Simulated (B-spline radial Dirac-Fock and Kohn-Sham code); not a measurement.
Np²⁺: input and output of one calculation

ΔSCF core binding energies without Breit or QED terms, calculated with a radial finite-basis atomic code. Keys: rel is the Hamiltonian (dirac, or spin-free x2c and nr, where L3 and M5 stand for the whole 2p and 3d shells), method is hf or an exchange,correlation pair (spin-unpolarised, also for the hole states), nuc the nuclear model, radius_factor scales its radius, rmax is the box in bohr, h the logarithmic mesh step, order the B-spline order, points the quadrature points per cell, c_factor scales the speed of light, and damp, ndamp, maxit and tol steer the iteration. The run stops when the commutator error falls below 10·tol·max(1, Z/10), or the numerical noise floor, and the energy has settled to about 1e-8 Ha; the virial ratio is −V/T.

Input (task.json):

```json
{"items": [{"Z": 93, "q": 2, "cfg": [[1, 0, 2], [2, 0, 2], [2, 1, 6], [3, 0, 2], [3, 1, 6], [3, 2, 10], [4, 0, 2], [4, 1, 6], [4, 2, 10], [4, 3, 14], [5, 0, 2], [5, 1, 6], [5, 2, 10], [5, 3, 5], [6, 0, 2], [6, 1, 6]], "A": 237, "rrms": 5.7436, "do": "settings", "holes": ["K", "L3", "M5"],
  "settings": [{"rel": "dirac", "method": "hf", "nuc": "fermi", "radius_factor": 1.0, "rmax": 60.0, "h": 0.3, "order": 8, "points": 10, "c_factor": 10.0, "maxit": 60, "damp": 0.8, "ndamp": 3, "tol": 1e-08}]}]}
```

Command: `python xray2_run.py task.json out`

Ground-state iterations:

```
iter   energy (Ha)        error
   1   -26330.82240214  4.23e+00
   2   -26340.64405346  5.85e-01
   3   -26344.90133023  3.96e-01
   4   -26347.05039149  2.94e-01
   5   -26345.92944221  3.26e-01
   6   -26349.09731939  5.83e-02
   7   -26349.14760818  5.36e-03
   8   -26349.14878265  2.48e-03
   9   -26349.14888638  1.05e-03
  10   -26349.14890696  4.30e-05
  11   -26349.14890701  4.71e-06
  12   -26349.14890701  3.03e-07
```

The ground state converged in 12 iterations, with total energy -26349.14891 Ha, virial ratio 1.99862 and highest orbital energy -25.84 eV. ΔSCF binding energies: K (1s) 103458.1 eV, L3 (2p3/2) 17499.8 eV, M5 (3d5/2) 3791.1 eV.
